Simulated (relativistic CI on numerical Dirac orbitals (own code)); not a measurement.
**Line list: Forbidden lines, Ds18+**

Calculated at this level of theory: Dirac-Coulomb-Breit CI, orbitals from a KLI potential per configuration, model QED (radiative potential, 1s self-energy scaled to tabulated hydrogen-like ionisation energies), unscaled Slater integrals (own radial code, finite nucleus).

Configuration list (outside the closed core [Xe] 4f14 5d10 6p6): 5f6.6s2, 5f8, 5f7.6s, 5f5.6s2.7s, 5f4.6s2.7s2, 5f5.6s2.8s, 5f6.7s2. Levels of other configurations are missing.

| λ vac (nm) | Lower | Upper | Type | A (s⁻¹) | E lower (eV) | E upper (eV) |
| --- | --- | --- | --- | --- | --- | --- |
| 144.60 | 5f6.6s2 7F_2 [3] | 5f6.6s2 5G_2 [22] | M1 | 1.49e+03 | 7.0024 | 15.5765 |
| 155.92 | 5f6.6s2 7F_3 [5] | 5f6.6s2 5G_3 [26] | M1 | 6.96e+02 | 8.4273 | 16.3790 |
| 157.74 | 5f6.6s2 7F_3 [5] | 5f6.6s2 3G_4 [25] | M1 | 3.74e+02 | 8.4273 | 16.2875 |
| 166.63 | 5f6.6s2 7F_5 [7] | 5f6.6s2 5I_6 [30] | M1 | 2.06e+02 | 9.7675 | 17.2082 |
| 167.82 | 5f6.6s2 5D_1 [2] | 5f6.6s2 3F_2 [9] | M1 | 3.67e+03 | 4.3789 | 11.7668 |
| 173.42 | 5f6.6s2 7F_3 [5] | 5f6.6s2 5G_2 [22] | M1 | 1.92e+03 | 8.4273 | 15.5765 |
| 174.44 | 5f6.6s2 7F_4 [6] | 5f6.6s2 3H_5 [27] | M1 | 9.40e+02 | 9.3986 | 16.5062 |
| 177.62 | 5f6.6s2 7F_4 [6] | 5f6.6s2 5G_3 [26] | M1 | 3.02e+03 | 9.3986 | 16.3790 |
| 178.25 | 5f6.6s2 7F_5 [7] | 5f6.6s2 5K_6 [28] | M1 | 1.40e+03 | 9.7675 | 16.7232 |
| 182.44 | 5f6.6s2 7F_3 [5] | 5f6.6s2 3F_3 [19] | M1 | 4.18e+02 | 8.4273 | 15.2233 |
| 187.52 | 5f6.6s2 3H_6 [4] | 5f6.6s2 3H_5 [17] | M1 | 1.81e+03 | 8.2166 | 14.8286 |
| 205.64 | 5f6.6s2 7F_3 [5] | 5f6.6s2 5D_2 [16] | M1 | 1.28e+03 | 8.4273 | 14.4563 |
| 207.86 | 5f6.6s2 7F_4 [6] | 5f6.6s2 5H_4 [21] | M1 | 2.97e+02 | 9.3986 | 15.3634 |
| 212.83 | 5f6.6s2 5D_1 [2] | 5f6.6s2 7F_0 [8] | M1 | 7.05e+03 | 4.3789 | 10.2043 |
| 213.73 | 5f6.6s2 7F_2 [3] | 5f6.6s2 7F_1 [12] | M1 | 3.50e+03 | 7.0024 | 12.8033 |
| 221.56 | 5f6.6s2 7F_5 [7] | 5f6.6s2 5H_4 [21] | M1 | 3.43e+02 | 9.7675 | 15.3634 |
| 221.82 | 5f6.6s2 7F_2 [3] | 5f6.6s2 7F_3 [11] | M1 | 1.66e+03 | 7.0024 | 12.5918 |
| 222.08 | 5f6.6s2 3H_6 [4] | 5f6.6s2 5L_7 [15] | M1 | 1.62e+03 | 8.2166 | 13.7996 |
| 247.35 | 5f6.6s2 7F_3 [5] | 5f6.6s2 7F_4 [13] | M1 | 7.59e+02 | 8.4273 | 13.4399 |
| 260.23 | 5f6.6s2 7F_2 [3] | 5f6.6s2 3F_2 [9] | M1 | 4.88e+02 | 7.0024 | 11.7668 |
| 274.08 | 5f6.6s2 5G_6 [10] | 5f6.6s2 5K_6 [28] | M1 | 3.13e+02 | 12.1997 | 16.7232 |
| 283.14 | 5f6.6s2 5D_0 [1] | 5f6.6s2 5D_1 [2] | M1 | 1.93e+03 | 0.0000 | 4.3789 |
| 286.80 | 5f6.6s2 7F_4 [6] | 5f6.6s2 7F_5 [14] | M1 | 3.94e+02 | 9.3986 | 13.7217 |
| 297.71 | 5f6.6s2 7F_3 [5] | 5f6.6s2 7F_3 [11] | M1 | 6.96e+02 | 8.4273 | 12.5918 |
| 306.80 | 5f6.6s2 7F_4 [6] | 5f6.6s2 7F_4 [13] | M1 | 9.15e+02 | 9.3986 | 13.4399 |
| 311.28 | 5f6.6s2 3H_6 [4] | 5f6.6s2 5G_6 [10] | M1 | 1.60e+03 | 8.2166 | 12.1997 |
| 313.55 | 5f6.6s2 7F_5 [7] | 5f6.6s2 7F_5 [14] | M1 | 1.31e+03 | 9.7675 | 13.7217 |
| 335.49 | 5f6.6s2 7F_3 [11] | 5f6.6s2 3G_4 [25] | M1 | 3.58e+02 | 12.5918 | 16.2875 |
| 346.56 | 5f6.6s2 5G_6 [10] | 5f6.6s2 5H_6 [23] | M1 | 6.91e+02 | 12.1997 | 15.7772 |
| 472.60 | 5f6.6s2 5D_1 [2] | 5f6.6s2 7F_2 [3] | M1 | 5.14e+02 | 4.3789 | 7.0024 |

Terms are leading LS components. Brackets give the number of a level in order of energy, since labels repeat. The list gives strong lines, with weight on those to low levels, among the lowest 200 of 2438 levels, so that lines to higher ones, which can be the strongest, are missing. Levels whose partners in the same complex of configurations lie outside the list can be far off, and so can their lines. Rates are taken at the computed energies, electric ones in the length gauge.

At this charge energies of transitions that change n are usually good to better than 1 %, and those within a shell (Δn = 0) to a few per cent. Terms inside the open d or f shell come out 10 to 20 % too wide with unscaled integrals.

LS names give the leading component of a level, which can be under half, so a name can repeat, a term be missing and a line seem to break the LS rules.

Cost: the run behind this needed 1.1 s of wall time on one thread (processor not recorded).
